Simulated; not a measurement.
`C[NH][InH][OH]` + `[OH][Al]([F])[ZnH]` → `[OH][InH][ZnH]` + `C[NH][Al]([OH])[F]`  (redistribution)

Program: an electronic-structure code. Geometries: PBE0-D4/def2-TZVP. ΔE: electronic, gas phase. CBS: MP2 limit from def2 TZ/QZ plus the TZ coupled-cluster correction, frozen cores. Functionals use def2-TZVPP. Elements past krypton have def2 core potentials. For In outer-core shells are correlated without core-valence functions, which leaves a few kJ/mol of doubt a bond. Scalar relativity is left out up to krypton. One conformer a species, not always the lowest.

`C[NH][InH][OH]`:

Cartesian coordinates in Å:
```
C 1.156 -0.851 0.161
N -0.161 -0.599 0.692
In -1.477 0.790 0.093
O -0.784 1.875 -1.424
H 1.269 -1.875 -0.218
H 1.362 -0.182 -0.679
H 1.951 -0.682 0.900
H -0.397 -1.203 1.462
H -3.022 1.099 0.710
H 0.102 1.628 -1.698
```

`[OH][Al]([F])[ZnH]`:

```xyz
6

O    -1.209   -0.229    1.318
Al   -0.168   -0.537    0.019
F    -0.103   -2.090   -0.563
Zn    1.194    1.293   -0.953
H    -1.762   -0.886    1.740
H     2.049    2.449   -1.562
```

`[OH][InH][ZnH]`:

```xyz
6

O     0.278    1.146    1.461
In   -0.391   -0.407    0.378
Zn    0.498   -0.260   -2.047
H    -0.029    1.132    2.370
H    -1.392   -1.443    1.349
H     1.037   -0.167   -3.511
```

`C[NH][Al]([OH])[F]`:

Cartesian coordinates in Å:
```
C -1.226 0.357 0.866
N -0.725 -0.281 -0.334
Al 0.939 -0.394 -0.870
O 2.159 0.297 0.069
F 1.287 -1.173 -2.281
H -0.397 0.784 1.434
H -1.921 1.175 0.642
H -1.743 -0.349 1.526
H -1.459 -0.691 -0.891
H 3.086 0.275 -0.161
```

```tsv
level	ΔE (kJ/mol)
ωB97X-V	-107.5
CCSD/def2-TZVPP	-112.9
CCSD(T)/def2-TZVPP	-108.7
SCS-MP2/def2-QZVPP	-114.0
```

Task: What does CCSD(T)/CBS give? (Estimate.)

Result: the program gave: -109.0 kJ/mol. The listed levels differ from it by 1.5, -3.9, 0.3, -5.0 kJ/mol.

Largest T1 diagnostic among the species: 0.017.

From PBE to PBE0 (25 % exact exchange), in def2-TZVPP and without D4, ΔE moves by −6.7 kJ/mol. In def2-TZVPP, CCSD(T) changes the Hartree–Fock value by +18.3 kJ/mol (the triples alone add +4.2 kJ/mol) and MP2 changes it by +13.0 kJ/mol.

CCSD(T)/CBS has its own doubt, a few kJ/mol and more with outer-core shells, so smaller differences from it don't rank the levels.

Wall-clock times of runs on species here (6 to 10 atoms): PBE0-D4/def2-TZVPP single point (4 runs), 2.1 to 4.3 s each on 2 to 4 threads; wB97X-V/def2-TZVPP single point (4 runs), 5.5 to 12 s each on 2 to 4 threads; MP2/def2-QZVPP single point (2 runs), 18 to 29 s each on 4 threads; PBE0-D4/def2-TZVP relaxation (4 runs), 25 to 62 s each on 2 to 4 threads; PBE0-D4/def2-TZVP vibrational analysis (2 runs), 61 s to 1.8 min each on 2 to 4 threads; CCSD(T)/def2-TZVPP single point (2 runs), 86 s to 4 min each on 4 threads. They ran on various Arm Neoverse and Intel Xeon processors. The hosts were shared, so the times are rough. The program was a development build.
